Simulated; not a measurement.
A set of 12 reactions (ligand exchange), with CCSD(T)/CBS values in kJ/mol:

| reaction | ΔE |
| --- | --- |
| `[F][GeH2][SiH2]Cl` + `CCO` → `CCO[SiH2]Cl` + `[F][GeH3]` | -102.1 |
| `OB(O)c1ccc[nH]1` + `CCS` → `CCSB(O)O` + `c1cc[nH]c1` | -21.1 |
| `O[SiH2]S[SiH](Cl)Cl` + `CO[SiH2]N` → `CO[SiH2]N[SiH2]O` + `S[SiH](Cl)Cl` | 6.3 |
| `O[SiH]([SiH3])[AlH][Cl]` + `BCO` → `BC[O][AlH][Cl]` + `O[SiH2][SiH3]` | -135.7 |
| `O[SiH2]C#C[SiH2]O` + `N=C(N)S` → `N=C(S)N[SiH2]O` + `C#C[SiH2]O` | -18.2 |
| `F[SiH]([SiH3])[SiH2]Cl` + `N[SiH2]F` → `F[SiH2]N[SiH2]Cl` + `F[SiH2][SiH3]` | -71.2 |
| `[AlH2][SiH2][O][AlH][SiH3]` + `C/C=C/N` → `C/C=C\[NH][AlH2]` + `[SiH3][O][AlH][SiH3]` | -65.6 |
| `[CH3][Al]([Cl])[GaH2]` + CH₃OH → `C[O][GaH2]` + `[CH3][AlH][Cl]` | -42.4 |
| `C[CH2][SnH3]` + `N[SiH](O)F` → `N[SiH](F)[O][SnH3]` + `CC` | -65.5 |
| `CC(C)[NH][Sn]([Cl])([Cl])[Cl]` + H–F → `[F][Sn]([Cl])([Cl])[Cl]` + `CC(C)N` | -20.4 |
| `C=[CH][GaH][F]` + HI → `[F][GaH][I]` + `C=C` | -128.8 |
| `CB/C(F)=C\O` + H₂S → `CBS` + `O/C=C\F` | -71.5 |

Computed with an electronic-structure code on PBE0-D4/def2-TZVP structures; ΔE is electronic, products minus reactants. CBS: MP2 limit from def2 TZ/QZ plus the TZ coupled-cluster correction, frozen cores. This one scheme is used for every species. Double bonds are as drawn, so ΔE can hold a change between cis and trans. DFT in def2-TZVPP. B3LYP here is the variant with VWN-RPA as its local correlation; programs differ in this. Elements past krypton have def2 core potentials. For Ga, Ge, I, Sn outer-core shells are correlated without core-valence functions, which leaves a few kJ/mol of doubt a bond. Scalar relativity is left out up to krypton. Each species was taken in one conformer, which may not be the lowest. Close contacts that the SMILES don't draw, and that count in the energies: O···B 1.68 Å in `BCO`; H···Al 1.82 Å in `[AlH2][SiH2][O][AlH][SiH3]`.

Question: Give the mean, mean absolute and largest difference (level minus CCSD(T)/CBS, kJ/mol) for: r2SCAN-D4, B3LYP-D4, ωB97X-V, ωB97M-V, PBE, r2SCAN, B3LYP, MP2/def2-TZVPP, CCSD/def2-TZVPP, CCSD(T)/def2-TZVPP, SCS-MP2/def2-QZVPP, HF/CBS(def2), MP2/CBS(def2), CCSD/CBS(def2). (Estimate.)

Answer: the program gave:
| level | mean | mean absolute | largest |
| --- | --- | --- | --- |
| r2SCAN-D4 | 1.8 | 6.3 | 20.7 |
| B3LYP-D4 | -1.7 | 4.8 | -12.3 |
| ωB97X-V | -1.3 | 3.0 | -15.4 |
| ωB97M-V | -1.2 | 2.5 | -12.1 |
| PBE | 10.4 | 14.2 | 32.2 |
| r2SCAN | 1.4 | 6.6 | -20.3 |
| B3LYP | -4.2 | 8.2 | -31.8 |
| MP2/def2-TZVPP | -2.7 | 5.5 | -13.7 |
| CCSD/def2-TZVPP | -3.0 | 4.2 | -14.5 |
| CCSD(T)/def2-TZVPP | -0.5 | 2.4 | -4.7 |
| SCS-MP2/def2-QZVPP | -6.3 | 6.7 | -23.4 |
| HF/CBS(def2) | -20.6 | 22.0 | -70.9 |
| MP2/CBS(def2) | -2.2 | 5.1 | -9.4 |
| CCSD/CBS(def2) | -2.4 | 2.8 | -10.1 |

The largest T1 diagnostic in the set is 0.015, for `C[O][GaH2]` (customary mark 0.02).

CCSD(T)/CBS is a level of theory with its own doubt, and the functionals carry their triple-zeta basis error, so these figures describe this set and don't rank the functionals.

Wall-clock times of runs on species here (2 to 16 atoms): PBE0-D4/def2-TZVPP single point (48 runs), 0.15 to 8 s each on 2 to 4 threads, plus one NVIDIA H100 GPU for 6 of the runs; r2SCAN-D4/def2-TZVPP single point (48 runs), 0.45 to 12 s each on 2 to 4 threads, plus one NVIDIA H100 GPU for 6 of the runs; wB97X-V/def2-TZVPP single point (48 runs), 0.4 to 19 s each on 2 to 4 threads, plus one NVIDIA H100 GPU for 6 of the runs; MP2/def2-QZVPP single point (39 runs), 4.1 to 55 s each on 2 to 4 threads, plus one NVIDIA H100 GPU for 7 of the runs; PBE0-D4/def2-TZVP relaxation (48 runs), 0.6 s to 2.9 min each on 2 to 4 threads, plus one NVIDIA H100 GPU for 9 of the runs; PBE0-D4/def2-TZVP vibrational analysis (36 runs), 1.2 s to 5.3 min each on 2 to 4 threads, plus one NVIDIA H100 GPU for 2 of the runs. They ran on various AMD EPYC, Arm Neoverse and Intel Xeon processors (where recorded). Some hosts and some GPUs were shared with other jobs. The program was a development build.
